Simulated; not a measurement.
`[AlH2][O]P` + `[AlH2][N]1C[SiH2]1` → `PN1C[SiH2]1` + `[AlH2][O][AlH2]`  (redistribution)

Gas-phase electronic energies from the program, PBE0-D4/def2-TZVP geometries. CCSD(T)/CBS adds triple-zeta CCSD(T) − MP2 to the extrapolated MP2 energy (def2 sets, frozen cores). DFT in def2-TZVPP. B3LYP here is the variant with VWN-RPA as its local correlation; programs differ in this. One conformer a species, not always the lowest.

Is it downhill or uphill in electronic energy at CCSD(T)/CBS, and by how much? (Estimate.)

Computed: Downhill: ΔE = -52.6 kJ/mol.

What do these levels give: PBE-D4, r2SCAN0-D4, ωB97X-V, revPBE, r2SCAN, B3LYP, r2SCAN0, MP2/def2-SVP, MP2/def2-TZVPP, SCS-MP2/def2-TZVPP, HF/def2-QZVPP, CCSD/CBS(def2)? (Best estimate.)

The calculation gave: PBE-D4 -50.3, r2SCAN0-D4 -53.1, ωB97X-V -52.1, revPBE -48.5, r2SCAN -51.7, B3LYP -49.9, r2SCAN0 -52.8, MP2/def2-SVP -61.6, MP2/def2-TZVPP -57.4, SCS-MP2/def2-TZVPP -54.9, HF/def2-QZVPP -49.6, CCSD/CBS(def2) -52.3 kJ/mol.

What do rigid-rotor, harmonic-oscillator terms from PBE0-D4/def2-TZVP frequencies (298.15 K, 1 bar) make of the CCSD(T)/CBS value? (Best estimate.)

Computed: ΔZPE = +0.9 kJ/mol, ΔH = -52.2 kJ/mol, ΔS = -19 J/(mol·K), ΔG = -46.5 kJ/mol. Modes under 50 cm⁻¹ make the entropy rough.

Largest T1 diagnostic among the species: 0.014.

Leaving LDA and LC-ωPBE aside and taking each functional with its dispersion term where it has one, the values, not all of them listed here, spread over 4.2 kJ/mol, from PBE-QIDH to BLYP-D4. At CCSD(T), def2-SVP lies −4.4 kJ/mol from the extrapolated value and def2-TZVPP −0.3 kJ/mol. From BLYP to BHLYP (50 % exact exchange), in def2-TZVPP and without D4, ΔE moves by −3.2 kJ/mol.

Wall-clock times of runs on species here (7 to 10 atoms): BLYP-D4/def2-TZVPP single point (4 runs), 1.6 to 3 s each; PBE-D4/def2-TZVPP single point (4 runs), 2 to 3.7 s each; LC-wPBE/def2-TZVPP single point (4 runs), 2.2 to 4 s each; wB97X-V/def2-TZVPP single point (4 runs), 6 to 12 s each; PBE0-D4/def2-TZVP relaxation (4 runs), 11 to 45 s each; PBE0-D4/def2-TZVP vibrational analysis (4 runs), 62 s to 3.1 min each. They ran on 2 threads of various Arm Neoverse and Intel Xeon processors. The hosts were shared, and the program was a development build.
